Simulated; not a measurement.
Reactions of C3H9B2N, SMILES `BN(B)CC=C`.

Isolated molecules relaxed with PBE0-D4/def2-TZVP; ΔE leaves out vibrations. CCSD(T)/CBS is the MP2 limit (def2-TZVPP, def2-QZVPP) plus CCSD(T) − MP2 in def2-TZVPP, frozen cores. This one scheme is used for every species. For Ga outer-core shells are correlated without core-valence functions, which leaves a few kJ/mol of doubt a bond. Scalar relativity is left out up to krypton. Each species was taken in one conformer, which may not be the lowest.

| reaction | HF/CBS(def2) (kJ/mol) | MP2/CBS(def2) (kJ/mol) |
| --- | --- | --- |
| `BN(B)CC=C` + `F[SiH2]S[SiH2]Cl` → `C=C[SiH](F)S[SiH2]Cl` + `BN(B)C` | -33 | -37 |
| `BN(B)CC=C` + `CBS` → `BSBC` + `BNCC=C` | 28 | 27 |
| `BN(B)CC=C` + `NCS` → `BSCN` + `BNCC=C` | 1 | -7 |
| `BN(B)CC=C` + `O[SiH2]S[SiH3]` → `BO[SiH2]S[SiH3]` + `BNCC=C` | -45 | -31 |
| `BN(B)CC=C` + `OC[SiH2]Cl` → `BOC[SiH2]Cl` + `BNCC=C` | -58 | -45 |
| `BN(B)CC=C` + `CCO` → `BOCC` + `BNCC=C` | -58 | -49 |
| `BN(B)CC=C` + `FC(F)(F)S` → `C=CCSC(F)(F)F` + `BNB` | -32 | -35 |
| `BN(B)CC=C` + `[OH][Ga]([Cl])[O][SiH3]` → `B[O][Ga]([Cl])[O][SiH3]` + `BNCC=C` | -45 | -28 |
| `BN(B)CC=C` + `COCN` → `BNCOC` + `BNCC=C` | -47 | -43 |
| `BN(B)CC=C` + `O[Si](O)(O)O` → `BO[Si](O)(O)O` + `BNCC=C` | -42 | -25 |

**Question.** Give the CCSD(T)/CBS values in the same order. (Estimate.)

**Answer.** The calculation gave: -37, 27, -8, -35, -48, -52, -31, -33, -46, -29 kJ/mol.

Largest T1 diagnostic: 0.014, for `B[O][Ga]([Cl])[O][SiH3]`.

Wall-clock times of runs on species here (6 to 15 atoms): PBE0-D4/def2-TZVPP single point (24 runs), 0.85 to 7 s each on 2 to 4 threads, plus one NVIDIA H100 GPU for 3 of the runs; PBE0-D4/def2-TZVP vibrational analysis (15 runs), 24 s to 4.1 min each on 2 to 4 threads, plus one NVIDIA H100 GPU for one of the runs. They ran on various AMD EPYC, Arm Neoverse and Intel Xeon processors (where recorded). Some hosts and some GPUs were shared, so the times are rough. The program was a development build.
